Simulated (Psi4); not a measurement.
HAl, singlet, at a GFN2-xTB geometry (such geometries of metal compounds can be far from the true shape).

The Psi4 input:
```
memory 2 GB

molecule mol {
0 1
  Al   -0.000000   -0.000000   -0.115220
  H     0.000000    0.000000    1.497855
}

set basis def2-sv(p)
set reference rks

energy('wb97m-v')
print_variables()
```

Problem. What is the computed number of basis functions (WB97M-V/def2-SV(P) run with Psi4)?

Solution. 20

Problem. What is the computed total energy (WB97M-V/def2-SV(P))?

Solution. -242.8733 Eh

Problem. Give the dipole moment at the level WB97M-V/def2-SV(P).

Solution. 0.09 D

Problem. What is the computed nuclear repulsion energy (WB97M-V/def2-SV(P))?

Solution. 4.2647 Eh
